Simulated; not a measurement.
Computed with CAM-B3LYP-D3(BJ)/def2-SVP // PBE-D3(BJ)/def2-SVP run with an electronic-structure code. All species are isolated molecules in the gas phase. One relaxed conformer stands for a flexible species; it need not be the lowest.  In the def2 sets, heavy atoms carry core potentials.

Reference species: football cage [(HSn)11(methylSn)O14(OH)6]2+, six-coordinate site (charge +2, multiplicity 1).

```
Quantity          Result
-------------  ---------
LUMO            -6.44 eV
HOMO           -14.45 eV
HOMO–LUMO gap    8.02 eV
```

After one change: the LUMO goes up by 0.05 eV; the HOMO rises by 0.65 eV; the HOMO–LUMO gap falls by 0.61 eV.

Question: Which change was made? The new species is one of these.
A. football cage [(HSn)11(benzylSn)O14(OH)6]2+, six-coordinate site
B. football cage [(HSn)11(n-butylSn)O14(OH)6]2+, six-coordinate site
C. football cage [(HSn)11(trifluoromethylSn)O14(OH)6]2+, six-coordinate site
D. football cage [(HSn)11(allylSn)O14(OH)6]2+, six-coordinate site

Answer: B, football cage [(HSn)11(n-butylSn)O14(OH)6]2+, six-coordinate site
